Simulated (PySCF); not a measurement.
What settings do to a single point of Pm(CN)3

The sound run of Pm(CN)3 (singlet in the valence; each metal's 4f electrons, 4 of them, lie in its core potential, out of spins and levels) uses PySCF 2.14.0, RKS PBE, Pm lcecp-1-SVP with ECP50, C def2-SVP, N def2-SVP; non-relativistic Hamiltonian with scalar-relativistic core potentials where named; density fitting; no spin-orbit coupling, grid (50, 194), threshold 1e-8 Eh and 55 cycles, at the relaxed geometry:

```xyz
7

Pm    0.0000    0.0000    0.3689
C     2.3372    0.0000   -0.1861
N     3.5057   -0.0001   -0.3576
C    -1.1686    2.0241   -0.1861
N    -1.7528    3.0360   -0.3576
C    -1.1686   -2.0241   -0.1861
N    -1.7529   -3.0360   -0.3576
```

There Pm1 has a Mulliken charge of 1.23 e and the dipole about the centre of mass is 4.77 D. Each run below changes one thing and starts from free metal ions and neutral atoms unless it says otherwise; with 55 cycles, smearing, a level shift and second-order steps follow where DIIS fails, and their cycles count. Energy shifts count from the sound run. On f atoms grids over 110 angular points are at least (60, 302).

```
                                change        outcome  cycles  energy shift (eV)  largest force component (eV/Å)  charge on Pm1 (e)  dipole about the centre of mass (D)
                       threshold 1e-05      converged       7             0.0000                            0.01               1.23                                 4.77
C4 put 1.1 Å from Pm1, limit 98 cycles  not converged      98                  –                               –                  –                                    –
```

(1) One further run converged with energy shift (eV) 3.44, largest force component (eV/Å) 9.73, charge on Pm1 (e) 1.38, dipole about the centre of mass (D) 5.42. Which change was it?
A. all coordinates × 1.12
B. start from the bare core Hamiltonian, limit 75 cycles
C. grid (99, 590)

(2) And the other changes listed?

Forces carry noise of the integration grid, about 0.01 to 0.03 eV/Å.

An lcecp potential fixes the number of 4f electrons, so in runs with it no electron can move into or out of that shell.

Results:

(1) A.

(2) 
```tsv
change	outcome	cycles	energy shift (eV)	largest force component (eV/Å)	charge on Pm1 (e)	dipole about the centre of mass (D)
start from the bare core Hamiltonian, limit 75 cycles	converged	18	0.0000	0.01	1.23	4.77
grid (99, 590)	converged	10	0.0003	0.01	1.23	4.77
```

Timing: 7 timed runs behind this (inputs of 7 atoms; 1 unconverged or failed) lasted 5.3 to 63 s of wall time each (median 12 s), on 2 threads of Arm Neoverse V1. The hosts were shared with other jobs, which can slow a run.
